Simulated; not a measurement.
Reaction (cleavage of the Si–Si bond): `C[Si@H](N)[Si@@H](N)F` + H₂Te → `C[SiH](N)[TeH]` + `N[SiH2]F`

Isolated molecules relaxed with PBE0-D4/def2-TZVP; ΔE leaves out vibrations. CCSD(T)/CBS is the MP2 limit (def2-TZVPP, def2-QZVPP) plus CCSD(T) − MP2 in def2-TZVPP, frozen cores. DFT in def2-TZVPP. def2 core potentials past Kr. For Te outer-core shells are correlated without core-valence functions, which leaves a few kJ/mol of doubt a bond. Each species was taken in one conformer, which may not be the lowest.

| level | ΔE (kcal/mol) |
| --- | --- |
| PBE | -16.9 |
| PBE0 | -18.4 |
| CCSD(T)/def2-TZVPP | -18.9 |
| SCS-MP2/def2-QZVPP | -22.4 |

Q: What does CCSD(T)/CBS give? (An estimate is asked.)

A: the program gave: -20.6 kcal/mol. The listed levels differ from it by 3.7, 2.2, 1.7, -1.8 kcal/mol.

Largest T1 diagnostic among the species: 0.011.

From PBE to PBE0 (25 % exact exchange), in def2-TZVPP and without D4, ΔE moves by −1.4 kcal/mol.

CCSD(T)/CBS has its own doubt, a few kJ/mol and more with outer-core shells, so smaller differences from it don't rank the levels.

Wall times of runs on species here: PBE0-D4/def2-TZVP vibrational analysis (2 runs), 1.5 to 43 s each. They ran on 2 threads (processor not recorded). Development build of the program.
